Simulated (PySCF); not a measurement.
PySCF input file for C₄H₄N, SMILES [c]1cc[nH]c1, multiplicity 2, ωB97X/def2-TZVP. Coordinates come from a r2SCAN-D4/def2-SVP optimisation. The isomer is the one that the SMILES or the coordinates give; other isomers of the formula were not compared.

```python
import numpy as np
from pyscf import gto, scf, dft, lo
from pyscf.data import radii
from pyscf.prop.polarizability import uks as pol

mol = gto.M(
    atom='''
    C     1.24645223    0.07042746    0.00000000
    C     0.52093156   -1.09746160    0.00000000
    N    -0.80211594   -0.70333902    0.00000000
    C    -0.89296559    0.66502783    0.00000000
    C     0.39361745    1.19350491    0.00000000
    H     0.80833589   -2.14636842    0.00000000
    H    -1.59505333   -1.33367405    0.00000000
    H    -1.86141613    1.16410411    0.00000000
    H     0.65473122    2.25031987    0.00000000
    ''',
    basis='def2-TZVP',
    charge=0,
    spin=1,
    max_memory=1600,
    verbose=4,
)
mf = dft.UKS(mol, xc='wb97x').density_fit(auxbasis='def2-universal-jkfit')
mf.grids.level = 3
mf.conv_tol = 1e-10
mf.max_cycle = 100
mf.kernel()
fine, coarse = mf.grids, dft.Grids(mol).set(level=1).build(with_non0tab=True)
for _ in range(3):  # follow internal instabilities
    mf.grids = coarse
    mo, _, stable, _ = mf.stability(return_status=True, nroots=4)
    mf.grids = fine
    if stable:
        break
    mf.kernel(mf.make_rdm1(mo, mf.mo_occ))
mf.analyze()

# [left out here: the lines that compute and print the populations, bond orders and multipoles]
```

Program output:

```
PySCF version 2.14.0

[INPUT] verbose = 4
[INPUT] num. atoms = 9
[INPUT] num. electrons = 35
[INPUT] charge = 0
[INPUT] spin (= nelec alpha-beta = 2S) = 1
[INPUT] symmetry False subgroup None
[INPUT] Mole.unit = angstrom
[INPUT] Symbol           X                Y                Z      unit          X                Y                Z       unit  Magmom
[INPUT]  1 C      1.246452230000   0.070427460000   0.000000000000 AA    2.355453342053   0.133088611049   0.000000000000 Bohr   0.0
[INPUT]  2 C      0.520931560000  -1.097461600000   0.000000000000 AA    0.984417978042  -2.073901856227   0.000000000000 Bohr   0.0
[INPUT]  3 N     -0.802115940000  -0.703339020000   0.000000000000 AA   -1.515779446748  -1.329118120520   0.000000000000 Bohr   0.0
[INPUT]  4 C     -0.892965590000   0.665027830000   0.000000000000 AA   -1.687460403761   1.256720463914   0.000000000000 Bohr   0.0
[INPUT]  5 C      0.393617450000   1.193504910000   0.000000000000 AA    0.743829178350   2.255397408224   0.000000000000 Bohr   0.0
[INPUT]  6 H      0.808335890000  -2.146368420000   0.000000000000 AA    1.527533448757  -4.056048476215   0.000000000000 Bohr   0.0
[INPUT]  7 H     -1.595053330000  -1.333674050000   0.000000000000 AA   -3.014213947775  -2.520278693939   0.000000000000 Bohr   0.0
[INPUT]  8 H     -1.861416130000   1.164104110000   0.000000000000 AA   -3.517566689548   2.199837948381   0.000000000000 Bohr   0.0
[INPUT]  9 H      0.654731220000   2.250319870000   0.000000000000 AA    1.237262691002   4.252488246967   0.000000000000 Bohr   0.0

nuclear repulsion = 152.112914519843
number of shells = 71
number of NR pGTOs = 262
number of NR cGTOs = 179
basis = def2-TZVP
ecp = {}


[settings echo left out]
init E= -210.581671831791
  alpha nocc = 18  HOMO = -0.209460941665172  LUMO = 0.0209140309226967
  beta  nocc = 17  HOMO = -0.223401643717789  LUMO = -0.209460941665172

WARN: HOMO -0.209460941665172 >= LUMO -0.209460941665172

cycle= 1 E= -209.455539206882  delta_E= 1.13  |g|= 0.202  |ddm|= 1.73
  alpha nocc = 18  HOMO = -0.308560655080853  LUMO = 0.0998318540004333
  beta  nocc = 17  HOMO = -0.304281341202987  LUMO = 0.00628251662238455
  HOMO = -0.304281341203  LUMO = 0.00628251662238  gap/eV = 8.45087
cycle= 2 E= -209.47697318416  delta_E= -0.0214  |g|= 0.145  |ddm|= 0.311
  alpha nocc = 18  HOMO = -0.316057819398388  LUMO = 0.109631116375125
  beta  nocc = 17  HOMO = -0.311280962036456  LUMO = -0.0221497710165153
  HOMO = -0.311280962036  LUMO = -0.0221497710165  gap/eV = 7.86766
cycle= 3 E= -209.486899574614  delta_E= -0.00993  |g|= 0.0527  |ddm|= 0.144
  alpha nocc = 18  HOMO = -0.317745366315783  LUMO = 0.106179200806139
  beta  nocc = 17  HOMO = -0.313592312071357  LUMO = -0.0156658979715658
  HOMO = -0.313592312071  LUMO = -0.0156658979716  gap/eV = 8.10699
cycle= 4 E= -209.488637336673  delta_E= -0.00174  |g|= 0.0157  |ddm|= 0.0654
  alpha nocc = 18  HOMO = -0.314275236419263  LUMO = 0.109083076731313
  beta  nocc = 17  HOMO = -0.310366204672768  LUMO = -0.0125523382440207
  HOMO = -0.310366204673  LUMO = -0.012552338244  gap/eV = 8.10393
cycle= 5 E= -209.488847500554  delta_E= -0.00021  |g|= 0.00691  |ddm|= 0.02
  alpha nocc = 18  HOMO = -0.3144366605841  LUMO = 0.108301581501728
  beta  nocc = 17  HOMO = -0.310798147677453  LUMO = -0.0129799369044719
  HOMO = -0.310798147677  LUMO = -0.0129799369045  gap/eV = 8.10405
cycle= 6 E= -209.48892637838  delta_E= -7.89e-05  |g|= 0.00325  |ddm|= 0.012
  alpha nocc = 18  HOMO = -0.314514052765972  LUMO = 0.108083780414392
  beta  nocc = 17  HOMO = -0.311122687265971  LUMO = -0.013087116576763
  HOMO = -0.311122687266  LUMO = -0.0130871165768  gap/eV = 8.10996
cycle= 7 E= -209.488956339809  delta_E= -3e-05  |g|= 0.00201  |ddm|= 0.00706
  alpha nocc = 18  HOMO = -0.314112294461069  LUMO = 0.108232749587657
  beta  nocc = 17  HOMO = -0.310904792929655  LUMO = -0.0129396426555815
  HOMO = -0.31090479293  LUMO = -0.0129396426556  gap/eV = 8.10804
cycle= 8 E= -209.488969620281  delta_E= -1.33e-05  |g|= 0.00119  |ddm|= 0.00492
  alpha nocc = 18  HOMO = -0.314138940430418  LUMO = 0.108101232649125
  beta  nocc = 17  HOMO = -0.311071941809395  LUMO = -0.0127849590232429
  HOMO = -0.311071941809  LUMO = -0.0127849590232  gap/eV = 8.11680
cycle= 9 E= -209.488977282527  delta_E= -7.66e-06  |g|= 0.000587  |ddm|= 0.00492
  alpha nocc = 18  HOMO = -0.314112043811924  LUMO = 0.108133486025288
  beta  nocc = 17  HOMO = -0.311112653599402  LUMO = -0.0128263877479426
  HOMO = -0.311112653599  LUMO = -0.0128263877479  gap/eV = 8.11678
cycle= 10 E= -209.488979240942  delta_E= -1.96e-06  |g|= 0.000345  |ddm|= 0.00268
  alpha nocc = 18  HOMO = -0.314106206608066  LUMO = 0.108145481228924
  beta  nocc = 17  HOMO = -0.311087603314093  LUMO = -0.0127990675666254
  HOMO = -0.311087603314  LUMO = -0.0127990675666  gap/eV = 8.11684
cycle= 11 E= -209.48897956222  delta_E= -3.21e-07  |g|= 0.000178  |ddm|= 0.000902
  alpha nocc = 18  HOMO = -0.314117705353112  LUMO = 0.108167358324139
[...]
pop of  1 C 2pz       0.53681 | 0.59841
pop of  1 C 3px       0.00367 | 0.00300
pop of  1 C 3py       0.00211 | 0.00176
pop of  1 C 3pz       0.00265 | 0.00314
pop of  1 C 4px       0.00028 | 0.00026
pop of  1 C 4py       0.00032 | 0.00025
pop of  1 C 4pz       0.00010 | 0.00010
pop of  1 C 3dxy      0.00067 | 0.00074
pop of  1 C 3dyz      0.00040 | 0.00042
pop of  1 C 3dz^2     0.00120 | 0.00103
pop of  1 C 3dxz      0.00119 | 0.00119
pop of  1 C 3dx2-y2    0.00128 | 0.00074
pop of  1 C 4dxy      0.00017 | 0.00018
pop of  1 C 4dyz      0.00009 | 0.00009
pop of  1 C 4dz^2     0.00008 | 0.00005
pop of  1 C 4dxz      0.00000 | 0.00000
pop of  1 C 4dx2-y2    0.00022 | 0.00019
pop of  1 C 4f-3      0.00017 | 0.00016
pop of  1 C 4f-2      0.00002 | 0.00002
pop of  1 C 4f-1      0.00054 | 0.00042
pop of  1 C 4f+0      0.00025 | 0.00025
pop of  1 C 4f+1      0.00017 | 0.00016
pop of  1 C 4f+2      0.00002 | 0.00002
pop of  1 C 4f+3      0.00028 | 0.00026
pop of  2 N 1s        0.99997 | 0.99997
pop of  2 N 2s        0.60189 | 0.58978
pop of  2 N 3s        0.00159 | 0.00142
pop of  2 N 4s        0.00024 | 0.00024
pop of  2 N 5s        0.00001 | 0.00001
pop of  2 N 2px       0.60659 | 0.59042
pop of  2 N 2py       0.59803 | 0.59762
pop of  2 N 2pz       0.77205 | 0.77841
pop of  2 N 3px       0.00137 | 0.00129
pop of  2 N 3py       0.00136 | 0.00135
pop of  2 N 3pz       0.00405 | 0.00435
pop of  2 N 4px       0.00029 | 0.00028
pop of  2 N 4py       0.00022 | 0.00020
pop of  2 N 4pz       0.00005 | 0.00004
pop of  2 N 3dxy      0.00056 | 0.00050
pop of  2 N 3dyz      0.00054 | 0.00053
pop of  2 N 3dz^2     0.00146 | 0.00140
pop of  2 N 3dxz      0.00046 | 0.00057
pop of  2 N 3dx2-y2    0.00083 | 0.00079
pop of  2 N 4dxy      0.00016 | 0.00016
pop of  2 N 4dyz      0.00002 | 0.00003
pop of  2 N 4dz^2     0.00017 | 0.00015
pop of  2 N 4dxz      0.00004 | 0.00005
pop of  2 N 4dx2-y2    0.00005 | 0.00006
pop of  2 N 4f-3      0.00035 | 0.00034
pop of  2 N 4f-2      0.00001 | 0.00001
pop of  2 N 4f-1      0.00022 | 0.00022
pop of  2 N 4f+0      0.00022 | 0.00022
pop of  2 N 4f+1      0.00026 | 0.00025
pop of  2 N 4f+2      0.00000 | 0.00000
pop of  2 N 4f+3      0.00008 | 0.00008
pop of  3 C 1s        0.99996 | 0.99996
pop of  3 C 2s        0.49418 | 0.48156
pop of  3 C 3s        0.00195 | 0.00174
pop of  3 C 4s        0.00021 | 0.00019
pop of  3 C 5s        0.00005 | 0.00005
pop of  3 C 2px       0.55107 | 0.53500
pop of  3 C 2py       0.44554 | 0.44080
pop of  3 C 2pz       0.56175 | 0.54284
pop of  3 C 3px       0.00204 | 0.00190
pop of  3 C 3py       0.00312 | 0.00312
pop of  3 C 3pz       0.00286 | 0.00285
pop of  3 C 4px       0.00037 | 0.00024
pop of  3 C 4py       0.00036 | 0.00034
pop of  3 C 4pz       0.00012 | 0.00011
pop of  3 C 3dxy      0.00039 | 0.00036
pop of  3 C 3dyz      0.00116 | 0.00122
pop of  3 C 3dz^2     0.00111 | 0.00108
pop of  3 C 3dxz      0.00050 | 0.00060
pop of  3 C 3dx2-y2    0.00117 | 0.00114
pop of  3 C 4dxy      0.00030 | 0.00028
pop of  3 C 4dyz      0.00002 | 0.00002
pop of  3 C 4dz^2     0.00010 | 0.00006
pop of  3 C 4dxz      0.00008 | 0.00009
pop of  3 C 4dx2-y2    0.00016 | 0.00016
pop of  3 C 4f-3      0.00039 | 0.00037
pop of  3 C 4f-2      0.00003 | 0.00004
pop of  3 C 4f-1      0.00021 | 0.00020
pop of  3 C 4f+0      0.00023 | 0.00023
pop of  3 C 4f+1      0.00039 | 0.00038
pop of  3 C 4f+2      0.00001 | 0.00001
pop of  3 C 4f+3      0.00003 | 0.00003
pop of  4 C 1s        0.99996 | 0.99995
pop of  4 C 2s        0.48515 | 0.48913
pop of  4 C 3s        0.00214 | 0.00161
pop of  4 C 4s        0.00029 | 0.00010
pop of  4 C 5s        0.00005 | 0.00003
pop of  4 C 2px       0.49920 | 0.50312
pop of  4 C 2py       0.54412 | 0.54740
pop of  4 C 2pz       0.53796 | 0.56873
pop of  4 C 3px       0.00316 | 0.00230
pop of  4 C 3py       0.00203 | 0.00173
pop of  4 C 3pz       0.00202 | 0.00219
pop of  4 C 4px       0.00021 | 0.00022
pop of  4 C 4py       0.00033 | 0.00023
pop of  4 C 4pz       0.00011 | 0.00010
pop of  4 C 3dxy      0.00087 | 0.00091
pop of  4 C 3dyz      0.00038 | 0.00043
pop of  4 C 3dz^2     0.00128 | 0.00112
pop of  4 C 3dxz      0.00048 | 0.00042
pop of  4 C 3dx2-y2    0.00079 | 0.00039
pop of  4 C 4dxy      0.00014 | 0.00015
pop of  4 C 4dyz      0.00005 | 0.00005
pop of  4 C 4dz^2     0.00010 | 0.00007
pop of  4 C 4dxz      0.00003 | 0.00002
pop of  4 C 4dx2-y2    0.00024 | 0.00020
pop of  4 C 4f-3      0.00023 | 0.00023
pop of  4 C 4f-2      0.00002 | 0.00002
pop of  4 C 4f-1      0.00048 | 0.00039
pop of  4 C 4f+0      0.00022 | 0.00021
pop of  4 C 4f+1      0.00016 | 0.00015
pop of  4 C 4f+2      0.00002 | 0.00002
pop of  4 C 4f+3      0.00023 | 0.00021
pop of  5 H 1s        0.43113 | 0.42552
pop of  5 H 2s        0.00297 | 0.00280
pop of  5 H 3s        0.00142 | 0.00140
pop of  5 H 2px       0.00010 | 0.00009
pop of  5 H 2py       0.00042 | 0.00037
pop of  5 H 2pz       0.00011 | 0.00015
pop of  6 H 1s        0.36904 | 0.36400
pop of  6 H 2s        0.00331 | 0.00331
pop of  6 H 3s        0.00231 | 0.00231
pop of  6 H 2px       0.00022 | 0.00022
pop of  6 H 2py       0.00018 | 0.00014
pop of  6 H 2pz       0.00057 | 0.00061
pop of  7 H 1s        0.43361 | 0.42959
pop of  7 H 2s        0.00275 | 0.00274
pop of  7 H 3s        0.00135 | 0.00135
pop of  7 H 2px       0.00031 | 0.00032
pop of  7 H 2py       0.00019 | 0.00016
pop of  7 H 2pz       0.00014 | 0.00013
pop of  8 H 1s        0.43275 | 0.42658
pop of  8 H 2s        0.00271 | 0.00254
pop of  8 H 3s        0.00131 | 0.00129
pop of  8 H 2px       0.00005 | 0.00004
pop of  8 H 2py       0.00042 | 0.00038
pop of  8 H 2pz       0.00008 | 0.00009
In total            18.00000 | 17.00000
 [note: PySCF takes these on meta-Lowdin orbitals]
 ** Mulliken atomic charges   ( Nelec_alpha | Nelec_beta ) **
charge of  0C =     -0.06901  (     3.54450      2.52451 )
charge of  1C =     -0.12246  (     3.02263      3.09983 )
charge of  2N =     -0.16382  (     3.59312      3.57070 )
charge of  3C =     -0.08681  (     3.06985      3.01696 )
charge of  4C =     -0.20427  (     3.08243      3.12184 )
charge of  5H =      0.13349  (     0.43617      0.43035 )
charge of  6H =      0.25377  (     0.37563      0.37060 )
charge of  7H =      0.12736  (     0.43835      0.43429 )
charge of  8H =      0.13176  (     0.43732      0.43092 )
Dipole moment(X, Y, Z, Debye): -2.37416, -1.18304, -0.00000
Mulliken charges [-0.0661 -0.0981 -0.249  -0.0804 -0.2009  0.1571  0.2389  0.1559  0.1426] spin [ 0.9751 -0.0543  0.0194  0.0539 -0.0225  0.0061  0.0083  0.0064  0.0077]
lowdin charges [-0.0527 -0.2596  0.1683 -0.2333 -0.2182  0.133   0.1901  0.1329  0.1397] spin [0.8381 0.0329 0.0155 0.0435 0.0569 0.0019 0.0039 0.0034 0.004 ]
meta_lowdin charges [-0.069  -0.1225 -0.1638 -0.0868 -0.2043  0.1335  0.2538  0.1274  0.1318] spin [ 1.02   -0.0772  0.0224  0.0529 -0.0394  0.0058  0.005   0.0041  0.0064]
bond order C1-C2: Mayer 1.653, Wiberg (Lowdin) 1.823
bond order C1-N3: Mayer 0.043, Wiberg (Lowdin) 0.271
bond order C2-N3: Mayer 1.139, Wiberg (Lowdin) 1.463
bond order C1-C4: Mayer 0.043, Wiberg (Lowdin) 0.337
bond order C2-C4: Mayer 0.101, Wiberg (Lowdin) 0.332
bond order N3-C4: Mayer 1.212, Wiberg (Lowdin) 1.513
bond order C1-C5: Mayer 1.384, Wiberg (Lowdin) 1.574
bond order C2-C5: Mayer -0.006, Wiberg (Lowdin) 0.304
bond order N3-C5: Mayer 0.008, Wiberg (Lowdin) 0.246
bond order C4-C5: Mayer 1.572, Wiberg (Lowdin) 1.695
bond order C2-H6: Mayer 0.952, Wiberg (Lowdin) 0.874
bond order N3-H7: Mayer 0.919, Wiberg (Lowdin) 0.871
bond order C4-H8: Mayer 0.943, Wiberg (Lowdin) 0.870
bond order C5-H9: Mayer 0.965, Wiberg (Lowdin) 0.854
dipole / D [-2.3742 -1.183  -0.    ] traceless quadrupole (Buckingham) / D A [[ 1.7959  2.0339  0.    ]
 [ 2.0339  6.0901  0.    ]
 [ 0.      0.     -7.886 ]]
ESP charges [-0.0099 -0.2576 -0.1444 -0.2055 -0.2676  0.1963  0.3087  0.1832  0.1968]
Isotropic polarizability 48.7006468609
Polarizability anisotropy 23.683524853
```

The run converged.
